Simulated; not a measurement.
Species: Be2+. Configuration: 2s2 (not the ground configuration). All-electron calculation, non-relativistic Kohn-Sham, PBEsol, spin-polarised, spherical densities, point nucleus. Program: a radial shooting solver on a logarithmic mesh with Libxc functionals.

Normalised radial functions P(r) = r R(r), r in bohr:

```
   r/bohr * 2s (the largest magnitude, 0.843, reaches the edge; | marks zero)
  0.02465                             |   *
  0.03287                             |    *
  0.04384                             |     *
  0.05848                             |       *
  0.07799                             |        *
    0.104                             |          *
   0.1387                             |            *
   0.1851                             |            *
   0.2468                             |            *
   0.3318                             |        *
   0.4426                             |  *
   0.5903                       *     |
   0.7873             *               |
     1.05     *                       |
    1.401  *                          |
    1.868      *                      |
    2.491               *             |
    3.323                       *     |
    4.432                           * |
```

2s: eigenvalue -34.374 eV, 1 radial node at r = 0.497 bohr, <r> = 1.59 bohr, 90 % of the charge inside 2.43 bohr.

Timing: the run behind this needed 0.03 s (wall time) on one thread (processor not recorded).
